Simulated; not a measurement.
The numbers below are computed, except where a source is named.
Q: Species: the francium ion Fr44+. Configuration: [Kr] 4d7. Level of theory: Dirac Kohn-Sham, BLYP, spin-unpolarised, spherical densities, finite nucleus; open shells fill j = l - 1/2 first; Fermi nuclear charge, rms radius 5.6951 fm (a radial shooting solver on a logarithmic mesh with Libxc functionals). Some entries of the table are withheld. Estimate them.

orbital  occ.  eigenvalue (eV)  <r> (bohr)  <1/r> (bohr^-1)
1s1/2       2        -103143.6     0.01481            111.3
2s1/2       2        -20517.10     0.06148            27.82
2p1/2       2        -19836.35         (1)            27.79
2p3/2       4        -16926.85         (2)            21.37
3s1/2       2        -6555.806      0.1587            10.27
3p1/2       2        -6249.684      0.1494            10.17
3p3/2       4        -5576.629      0.1660            8.495
3d3/2       4        -5084.705      0.1435            8.376
3d5/2       6        -4943.976      0.1485            8.020
4s1/2       2        -2887.660      0.3253            4.771
4p1/2       2        -2751.906         (3)            4.690
4p3/2       4        -2542.455         (4)            4.117
4d3/2       4              (5)         (6)            3.991
4d5/2       3              (7)         (8)            3.870

A: 
(1) 2p1/2 <r> (bohr): 0.05010
(2) 2p3/2 <r> (bohr): 0.05965
(3) 4p1/2 <r> (bohr): 0.3213
(4) 4p3/2 <r> (bohr): 0.3472
(5) 4d3/2 eigenvalue (eV): -2327.865
(6) 4d3/2 <r> (bohr): 0.3356
(7) 4d5/2 eigenvalue (eV): -2284.753
(8) 4d5/2 <r> (bohr): 0.3428

Time and hardware: the run behind this took 0.14 s on one thread (processor not recorded).
